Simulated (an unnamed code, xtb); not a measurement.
One start, two levels: Cl2H4O2Si2 (intended: SMILES O[Si@H](Cl)O[SiH2]Cl), torsions set: Cl3-Si2-O4-Si5 = 180 deg, Si2-O4-Si5-Cl6 = -120 deg, H7-O1-Si2-Cl3 = -120 deg.

```xyz
10

O      0.8244     1.6302     0.6987
Si     0.6970     0.7417    -0.7664
Cl     1.1778     1.9670    -2.4018
O     -0.8799     0.0580    -0.9275
Si    -1.1791    -0.9265     0.4578
Cl    -1.5265    -2.9032    -0.1423
H      1.5092     1.1466     1.2256
H      1.6722    -0.3582    -0.7277
H      0.0162    -0.9069     1.3135
H     -2.3113    -0.4490     1.2701
```
Charge 0, spin multiplicity 1.

With GFN2-xTB as run in xtb the first stationary point (very flat minimum (lowest mode 13 cm⁻¹; its symmetry is not resolved)) lies 30.6 kcal/mol below the start; the intended bonds are there; point group C1.

### Question
What does PBE0/def2-TZVP, restricted as run in the unnamed code give from the same start?

### Answer
The same connectivity: the first stationary point (very flat minimum (lowest mode 7i cm⁻¹; its symmetry is not resolved)) lies 18.5 kcal/mol below the start; the intended bonds are there; point group C1.
Distances (Å): O1–Si2 1.627, O1–H7 0.958, Si2–Cl3 2.052, Si2–O4 1.614, Si2–H8 1.470, O4–Si5 1.628, Si5–Cl6 2.046, Si5–H9 1.475, Si5–H10 1.477; angles (°): Si2–O1–H7 118.5, O1–Si2–Cl3 109.5, O1–Si2–O4 107.2, O1–Si2–H8 112.9, Cl3–Si2–O4 110.8, Cl3–Si2–H8 107.7, O4–Si2–H8 108.8, Si2–O4–Si5 149.7, O4–Si5–Cl6 109.7, O4–Si5–H9 108.2, O4–Si5–H10 110.6, Cl6–Si5–H9 107.9, Cl6–Si5–H10 107.7, H9–Si5–H10 112.7. PBE0: Another start of this set ends 0.98 kcal/mol lower at this level (same bonds; that end against this one: another conformation, Cl–Si–O–Si torsions 38/52° against 33/96°; C1). Bonds are judged by distance (1.2 times the sum of covalent radii, 1.32 for bridging hydrogen, 1.5 where pieces are held stiffly; atoms across a flat four-ring of two O, N, S or halogen bridges, and doubly bridged s-block atoms, are not joined).
